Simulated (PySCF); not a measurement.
Compound: C6H7F3P (charge +1).
Atom-mapped SMILES: `[F:1][C:2]([F:3])([F:4])[CH:5]1[CH:6]=[CH:7][PH2+:8][CH:9]=[CH:10]1`

NICS is the negative of the GIAO shielding at a point without a nucleus: at the ring centre (0) and 1 Å above and below it (1); zz is the component along the ring normal. Level: GIAO PBE0/pcSseg-1 (PySCF, non-relativistic, gas phase) on the GFN2-xTB geometry, one conformer.

Ring bond lengths (Å), with Mayer bond orders in brackets: C5–C6 1.505 (1.02), C6–C7 1.332 (1.86), C7–P8 1.784 (1.00), P8–C9 1.784 (1.00), C9–C10 1.332 (1.86), C10–C5 1.505 (1.02).

What do the NICS probes read (ppm)?

```tsv
ring	type	NICS(0)	NICS(1), two faces	NICS(1)zz, two faces	rms pucker (Å)	centre to ring atoms, mean (Å)
C5–C6–C7–P8–C9–C10	6-membered ring with P; formal bonds 2 double, 4 single	-1.4	-4.5 / -2.7	-5.5 / -10.4	0.19	1.52
```

What can be read from them?

- C5–C6–C7–P8–C9–C10: mean NICS(1)zz -8.0 ppm, shielded. C5, P8 have four or more neighbours; no verdict on aromaticity is drawn. The two faces differ by 4.9 ppm, so no symmetry operation interchanges them.

What is the mean of the two in-plane components of NICS at the second NICS(1) probe listed for ring C5–C6–C7–P8–C9–C10, 1 Å off the ring?

The isotropic value is a third of the trace: (3 × -2.7 − (-10.4))/2 = 1.1 ppm.

What are the shieldings of the ring atoms and their hydrogens in the same run (means over atoms taken as equivalent)?

```json
{"atoms": "C5", "environment": "allylic carbon", "σ isotropic (ppm)": "137.1", "principal values of the symmetric part, first atom (ppm)": "109.6, 133.7, 168.0"}
{"atoms": "C6 (×2)", "environment": "alkene CH carbon", "σ isotropic (ppm)": "15.9", "principal values of the symmetric part, first atom (ppm)": "-112.5, -9.3, 169.5"}
{"atoms": "C7 (×2)", "environment": "alkene CH carbon", "σ isotropic (ppm)": "76.3", "principal values of the symmetric part, first atom (ppm)": "-32.2, 89.4, 171.7"}
{"atoms": "P8", "environment": "phosphonium phosphorus", "σ isotropic (ppm)": "410.2", "principal values of the symmetric part, first atom (ppm)": "362.9, 415.6, 452.1"}
{"atoms": "H on C5", "environment": "methine hydrogen", "σ isotropic (ppm)": "26.79", "principal values of the symmetric part, first atom (ppm)": "23.5, 25.2, 31.6"}
{"atoms": "H on C6 (×2)", "environment": "vinylic hydrogen", "σ isotropic (ppm)": "23.17", "principal values of the symmetric part, first atom (ppm)": "20.8, 22.9, 25.8"}
{"atoms": "H on C7 (×2)", "environment": "vinylic hydrogen", "σ isotropic (ppm)": "24.97", "principal values of the symmetric part, first atom (ppm)": "21.5, 25.3, 28.1"}
{"atoms": "H on P8", "environment": "P–H hydrogen", "σ isotropic (ppm)": "25.19", "principal values of the symmetric part, first atom (ppm)": "20.1, 23.8, 31.7"}
{"atoms": "H on P8", "environment": "P–H hydrogen", "σ isotropic (ppm)": "25.22", "principal values of the symmetric part, first atom (ppm)": "21.0, 22.0, 32.7"}
```

Shape of the structure used: `[F:1][C:2]([F:3])([F:4])[CH:5]1[CH:6]=[CH:7][PH2+:8][CH:9]=[CH:10]1`: F1–C2–C5–C6 61°.

The PBE0/pcSseg-1 NMR shielding run behind this (17 atoms in its input) took 2 min (wall time) on one thread of Intel Xeon at 2.5 GHz, with a peak memory of 0.94 GiB. The host was shared with other jobs.
